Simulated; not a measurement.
Reactions of `C#[C][Hf]([F])([F])[F]`.

Computed with an electronic-structure code on PBE0-D4/def2-TZVP structures; ΔE is electronic, products minus reactants. CCSD(T)/CBS is the MP2 limit (def2-TZVPP, def2-QZVPP) plus CCSD(T) − MP2 in def2-TZVPP, frozen cores. This one scheme is used for every species. Double bonds are as drawn, so ΔE can hold a change between cis and trans. Functionals use def2-TZVPP. def2 core potentials past Kr. For Ga, Hf, In, Se, Ti outer-core shells are correlated without core-valence functions, which leaves a few kJ/mol of doubt a bond. Scalar relativity is left out up to krypton. Each species was taken in one conformer, which may not be the lowest. Close contacts that the SMILES don't draw, and that count in the energies: H···Hf 2.70 Å in `C[S][Hf]([F])([F])[F]`.

| reaction | r2SCAN-D4 (kJ/mol) | PBE0-D4 (kJ/mol) | CCSD/CBS(def2) (kJ/mol) | CCSD(T)/CBS(def2) (kJ/mol) |
| --- | --- | --- | --- | --- |
| `C#[C][Hf]([F])([F])[F]` + `[NH2][Ga]([F])[F]` → `[NH2][Hf]([F])([F])[F]` + `C#[C][Ga]([F])[F]` | -27 | -29 | -27 | -26 |
| `C#[C][Hf]([F])([F])[F]` + H₂Se → `[F][Hf]([F])([F])[SeH]` + `C#C` | -64 | -65 | -65 | -65 |
| `C#[C][Hf]([F])([F])[F]` + CH₃SH → `C[S][Hf]([F])([F])[F]` + `C#C` | -55 | -55 | -52 | -54 |
| `C#[C][Hf]([F])([F])[F]` + `CB(C)F` → `[CH3][Hf]([F])([F])[F]` + `C#CB(C)F` | 28 | 26 | 28 | 29 |
| `C#[C][Hf]([F])([F])[F]` + `C[N](C)[In]([Cl])[Cl]` → `C[N](C)[Hf]([F])([F])[F]` + `C#[C][In]([Cl])[Cl]` | -48 | -51 | -48 | -46 |
| `C#[C][Hf]([F])([F])[F]` + `C#C` → `C#[C][Hf]([F])([F])[C]#C` + H–F | 155 | 148 | 148 | 145 |
| `C#[C][Hf]([F])([F])[F]` + `FC(F)(F)C[O][Ti]([F])([F])[F]` → `FC(F)(F)C[O][Hf]([F])([F])[F]` + `C#[C][Ti]([F])([F])[F]` | 7 | 5 | 2 | 4 |
| `C#[C][Hf]([F])([F])[F]` + `C#[C][GaH2]` → `C#[C][Hf]([F])([F])[C]#C` + `[F][GaH2]` | 92 | 94 | 95 | 93 |
| `C#[C][Hf]([F])([F])[F]` + `F/C=C/[SiH3]` → `[F][Hf]([F])([F])[F]` + `C#C/C=C\[SiH3]` | -204 | -203 | -201 | -202 |
| `C#[C][Hf]([F])([F])[F]` + `CB(S)CCl` → `[F][Hf]([F])([F])[SH]` + `C#CB(C)CCl` | -18 | -17 | -15 | -14 |

Largest T1 diagnostic: 0.023, for `C#[C][Ti]([F])([F])[F]`.

Wall times of runs on species here (2 to 13 atoms): PBE0-D4/def2-TZVPP single point (28 runs), 0.15 to 10 s each on 2 to 8 threads, plus one NVIDIA H100 GPU for 4 of the runs; PBE0-D4/def2-TZVP vibrational analysis (24 runs), 1.2 s to 3.4 min each on 2 to 8 threads, plus one NVIDIA H100 GPU for 4 of the runs. They ran on various AMD EPYC, Arm Neoverse and Intel Xeon processors (where recorded). Some hosts and some GPUs were shared, so the times are rough. The program was a development build.
